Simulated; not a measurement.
Question: Ionisation ladder of americium, from Am LXXXIX to Am XCV. Each ion is in the ground configuration listed by NIST, and IE = E(next ion) - E(this ion), with E = 0 for the bare nucleus. Calculated with a radial shooting solver on a logarithmic mesh with Libxc functionals: scalar-relativistic Kohn-Sham, PBE, spin-polarised, spherical densities, finite nucleus; open shells are filled with parallel spins first (spin-orbit coupling, left out, can overturn this in heavy ions); Fermi nuclear charge, rms radius 5.9048 fm.

species    configuration  IE, Delta-SCF (eV)  <r> HOMO (bohr)
Am LXXXIX   [He] 2s2 2p3                   ?           0.0496
Am XC       [He] 2s2 2p2               30232           0.0494
Am XCI      [He] 2s2 2p1                   ?           0.0492
Am XCII         [He] 2s2               35182           0.0528
Am XCIII        [He] 2s1               35659           0.0526
Am XCIV             [He]              140432           0.0130
Am XCV               1s1                   ?           0.0129

Estimate the withheld Delta-SCF values.

Answer: Am LXXXIX: 29773 eV (NIST 28500); Am XCI: 30682 eV (NIST 34300); Am XCV: 142459 eV (NIST 142154).

Run times: 7 timed runs behind this needed 0.04 to 0.09 s of wall time each (median 0.06 s), on one thread (processor not recorded).
